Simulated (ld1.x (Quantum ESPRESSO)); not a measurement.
**Building the ultrasoft potential for protactinium (Pa) (PBE, fully relativistic).**

* Element: protactinium
* Generator: ld1.x (Quantum ESPRESSO) 7.5
* Type: ultrasoft
* Functional: PBE
* Relativity: fully relativistic
* Frozen core: [Xe] 4f14 5d10
* Valence charge: 13
* Reference configuration: 5f2 6s2 6p6 6d1 7s1.75 7p0.25
* Partial waves: 6s (bound): rcut 2.25, rcutus 2.45 bohr; 7s (bound): rcut 2.25, rcutus 2.45 bohr; 6p (bound): rcut 3.05, rcutus 3.65 bohr; 7p (bound): rcut 3.05, rcutus 3.65 bohr; 6d (bound): rcut 2.95, rcutus 3.55 bohr; 6d channel at 3.45 Ry: rcut 2.95, rcutus 3.55 bohr; 5f (bound): rcut 1.70, rcutus 2.00 bohr; 5f channel at 2.7 Ry: rcut 1.70, rcutus 2.00 bohr
* Local potential: all-electron potential smoothed inside 3.35 bohr (lloc = -1)
* Core correction: none
* Augmentation charge: built from norm-conserving waves at rcut, not smoothed further

Open shells are filled in proportion to 2j + 1 (rel_dist='average').

Task: Does the generator finish with these settings?

Result: No. ld1.x (Quantum ESPRESSO) 7.5 stopped with "compute_chi: n is too large": near the origin the numerical χ = (ε − T − V_loc)φ did not join its small-r series within 0.05 bohr.

Run time: the run behind this lasted 0.22 s of wall time on one thread (processor not recorded).
